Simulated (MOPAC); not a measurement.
MOPAC input (AM1):

```
AM1 FORCE THERMO(298,298) PRECISE LET GEO-OK AUX(PRECISION=9) THREADS=1
FK

K     0.00000000 1    0.00000000 1   -0.67340308 1
F     0.00000000 1   -0.00000000 1    1.45980986 1
```

From the last part of the output:

```
     F    2   1.747529   1.747564

          HEAT OF FORMATION =     -62.934870 KCALS/MOLE

          ZERO POINT ENERGY       0.689 KCAL/MOL

           NORMAL COORDINATE ANALYSIS (Total motion = 1 Angstrom)

   Root No.       1

                 1 Sig

                 481.6

           1   -0.3270
           2   -0.0000
           3    0.0000
           4    0.6730
           5   -0.0000
           6   -0.0000

           MASS-WEIGHTED COORDINATE ANALYSIS (NORMAL COORDINATES)

   Root No.       1

                 1 Sig

                 481.6

           1   -0.5719
           2   -0.0000
           3    0.0000
           4    0.8204
           5    0.0000
           6   -0.0000

          DESCRIPTION OF VIBRATIONS

 VIBRATION          1    1Sig        ATOM PAIR     ENERGY CONTRIBUTION    RADIAL
 FREQUENCY           481.64         K 1 -- F 2        +100.0% (100.0%)    100.0%
 TRANSITION DIPOLE   3.1206
 TRAVEL (Ang.)       0.1046
 REDUCED MASS       12.7857
 EFFECTIVE MASS     24.7817
 FORCE CONSTANT      1.7475

      SYMMETRY NUMBER FOR POINT-GROUP C*v =  1

          SYSTEM IS A GROUND STATE

 FK

          MOLECULE IS LINEAR

          THERE ARE  1 GENUINE VIBRATIONS IN THIS SYSTEM
          THIS THERMODYNAMICS CALCULATION IS LIMITED TO
          MOLECULES WHICH HAVE NO INTERNAL ROTATIONS

                    CALCULATED THERMODYNAMIC PROPERTIES
                                          *
   TEMP. (K)   PARTITION FUNCTION   H.O.F.    ENTHALPY  HEAT CAPACITY ENTROPY
                                   KCAL/MOL   CAL/MOLE    CAL/K/MOL  CAL/K/MOL

 298.00  VIB.     0.1108D+01                   149.1800     1.2902     0.7050
         ROT.     0.7149D+03                   592.1869     1.9872    15.0473
         INT.     0.7923D+03                   741.3669     3.2774    15.7523
         TRA.     0.4281D+27                  1480.4672     4.9680    38.0970
         TOT.                      -62.935    2221.8341     8.2454    53.8493

   *: NOTE: HEATS OF FORMATION ARE RELATIVE TO THE
            ELEMENTS IN THEIR STANDARD STATE AT 298K
              (=  Standard Enthalpy of Formation).

            Hvib:  Zero-point energy is not included.
                   frequencies of less than zero cm-1 are not included.
            Hrot = (3/2)RT
            Htra = (3/2)RT + pV = (5/2)RT

            Heat capacity is Cp, not Cv

          For more information, see: HTTP://OpenMOPAC.net/Manual/thermochemistry.html

           FORCE CONSTANT IN CARTESIAN COORDINATES (Millidynes/A)

    ATOM   CHEMICAL       X               Y               Z
   NUMBER   SYMBOL  FORCE CONSTANT  FORCE CONSTANT  FORCE CONSTANT

      1       K        1.747529        0.000195        0.000195
      2       F        1.747530        0.000195        0.000195

 **********************
 *                    *
 * JOB ENDED NORMALLY *
 *                    *
 **********************

 == MOPAC DONE ==
```
